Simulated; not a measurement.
Coulomb parameter of the 6d shell of the dubnium ion Db+ in the model configuration [Rn] 5f14 6d2.5 7s1.5, as a second difference U = [E(n + 0.5) + E(n - 0.5) - 2 E(n)] / (0.5)^2 with all orbitals relaxed. "Bare": the charge of the atom changes with n. "Screened": the 7s shell takes up the change at fixed total charge, which measures U(6d,6d) + U(7s,7s) - 2 U(6d,7s). Calculated with a radial shooting solver on a logarithmic mesh with Libxc functionals: scalar-relativistic Kohn-Sham, PBE, spin-unpolarised, spherical densities, finite nucleus; Fermi nuclear charge, rms radius 5.96 fm (estimated from 0.836 A^(1/3) + 0.57 fm).

| case | configuration | E - E(n) (eV) |
|---|---|---|
| start | [Rn] 5f14 6d2.5 7s1.5 | 0.000 |
| bare +0.5 | [Rn] 5f14 6d3 7s1.5 | -4.085 |
| bare -0.5 | [Rn] 5f14 6d2 7s1.5 | 6.172 |
| screened +0.5 | [Rn] 5f14 6d3 7s1 | 1.465 |
| screened -0.5 | [Rn] 5f14 6d2 7s2 | -1.395 |

U(bare) = 8.349 eV, U(screened by 7s) = 0.279 eV, against the Slater integral F0(6d,6d) = 10.659 eV with frozen orbitals.

Time and hardware: 5 timed runs behind this needed 0.2 to 0.21 s of wall time each (median 0.21 s), on one thread (processor not recorded).
